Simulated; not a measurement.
Problem. Species: Pu37+. Configuration: [Kr] 4d10 4f11 (the NIST ground configuration). Calculated with a radial shooting solver on a logarithmic mesh with Libxc functionals: non-relativistic Kohn-Sham, PBE, spin-polarised, spherical densities, point nucleus; open shells are filled with parallel spins first (spin-orbit coupling, left out, can overturn this in heavy ions); relativity is left out, which matters for an element this heavy. Some entries of the table are withheld. Estimate them.

orbital,occ.,eigenvalue (eV),<r^2> (bohr^2),r(max) (bohr)
1s down,1,-106332.6,0.0003455,0.01068
1s up,1,-106332.6,0.0003455,0.01068
2s up,1,-19568.68,0.005294,0.05774
2s down,1,-19568.32,0.005294,0.05774
2p up,3,-18989.78,0.003884,0.04467
2p down,3,-18989.57,0.003884,0.04467
3s up,1,-5885.820,0.03161,0.1556
3s down,1,-5880.251,0.03159,0.1556
3p up,3,-5602.651,0.02879,0.1457
3p down,3,-5597.628,0.02876,0.1457
3d up,5,-5074.974,0.02171,0.1134
3d down,5,-5071.421,0.02168,0.1134
4s up,1,-2346.579,0.1340,(1)
4s down,1,-2341.492,0.1342,(2)
4p up,3,-2214.308,0.1330,0.3297
4p down,3,-2209.167,0.1332,0.3298
4d up,5,-1969.261,(3),(4)
4d down,5,-1963.853,(5),(6)
4f up,7,-1635.280,0.1116,0.2620
4f down,4,-1628.856,0.1120,0.2623

Solution. 
(1) 4s up r(max) (bohr): 0.3339
(2) 4s down r(max) (bohr): 0.3340
(3) 4d up <r^2> (bohr^2): 0.1282
(4) 4d up r(max) (bohr): 0.3152
(5) 4d down <r^2> (bohr^2): 0.1285
(6) 4d down r(max) (bohr): 0.3154

Cost: the run behind this took 0.17 s of wall time on one thread (processor not recorded).
